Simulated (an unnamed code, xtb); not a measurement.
**Two structures of C3H3GaO**

We compare a, a singlet given by its coordinates, with b, a singlet given by its coordinates. Both are isolated molecules in the gas phase, relaxed with B3LYP-D3(BJ)/def2-SVP.

a (Å):

```xyz
8

C     0.1911    0.6981   -0.7939
C     0.9854   -0.4587   -0.3891
C     1.6467   -1.4221   -0.0520
Ga    3.3439   -3.9010    0.8186
O     2.3420   -2.4350    0.3025
H    -0.1218    1.3029    0.0749
H    -0.7268    0.3965   -1.3279
H     0.7555    1.3652   -1.4684
```

Close contacts (Å): C1–C2 1.46, C2–C3 1.22, C3–O5 1.28, Ga4–O5 1.85, C1–H6 1.10, C1–H7 1.10, C1–H8 1.10.

b (Å):

```yaml
atoms:
  - { symbol: C, position_ang: [0.5692, -0.7408, -0.7819] }
  - { symbol: C, position_ang: [1.6848, -1.3837, -1.0731] }
  - { symbol: C, position_ang: [2.7983, -2.0101, -1.3671] }
  - { symbol: Ga, position_ang: [-1.3115, -2.8216, 0.4012] }
  - { symbol: O, position_ang: [-0.5402, -1.2766, -0.2355] }
  - { symbol: H, position_ang: [0.4984, 0.3371, -0.9902] }
  - { symbol: H, position_ang: [3.6221, -2.1001, -0.6458] }
  - { symbol: H, position_ang: [2.9622, -2.4735, -2.3497] }
```

Close contacts (Å): C1–C2 1.32, C1–O5 1.35, C2–C3 1.31, Ga4–O5 1.84, C1–H6 1.10, C3–H7 1.10, C3–H8 1.10.

Estimate E(b) − E(a) at the level CCSD(T)/def2-SVP + ΔMP2/def2-TZVPP.

Not settled: CCSD(T)/def2-SVP + ΔMP2/def2-TZVPP gives E(b) − E(a) = −0.053 eV, but this leans on the basis-set step: CCSD(T) alone gives +0.034 eV.

Level by level:

| level | geometry | E(b) − E(a) (eV) | departure from the last row (eV) | job, with rough time for the two |
| --- | --- | --- | --- | --- |
| B3LYP-D3(BJ)/def2-SVP | B3LYP-D3(BJ)/def2-SVP | +0.018 | +0.072 | optimisation, 55 s |
| HF/def2-SVP | B3LYP-D3(BJ)/def2-SVP | +0.158 | +0.211 | part of the CCSD(T) run |
| MP2/def2-SVP | B3LYP-D3(BJ)/def2-SVP | +0.227 | +0.281 | part of the CCSD(T) run |
| CCSD(T)/def2-SVP | B3LYP-D3(BJ)/def2-SVP | +0.034 | +0.087 | single point |
| CCSD(T)/def2-SVP + ΔMP2/def2-TZVPP | B3LYP-D3(BJ)/def2-SVP | −0.053 |  | single point, 29 s |

HF/def2-SVP, MP2/def2-SVP, CCSD(T)/def2-SVP put the two in the other order. B3LYP-D3(BJ)/def2-SVP finds them nearly level. The largest departure from CCSD(T)/def2-SVP + ΔMP2/def2-TZVPP is that of MP2/def2-SVP, 0.281 eV. Levels run at GFN2-xTB geometries aren't shown. The last row adds to CCSD(T) the change of the MP2 difference between the two basis sets, here −0.087 eV.

With harmonic frequencies from B3LYP-D3(BJ)/def2-SVP (ideal gas, rigid rotor, one conformer each, 298.15 K, 1 atm): on the last row, ΔE + ΔZPE = −0.064 eV. A mode under 50 cm⁻¹ makes harmonic enthalpies and free energies unreliable, so none is given.

The correlated steps freeze 13 core orbitals; the filled d shell of Ga is correlated, in a basis made for valence electrons. Programs: unnamed code; the last row on 2 threads of Arm Neoverse V1 on a shared host.

Timing: 14 timed runs behind this (inputs of 8 atoms), on 2 threads of Arm Neoverse V1. The machines were shared, so the times are rough. The unnamed code was a development build.
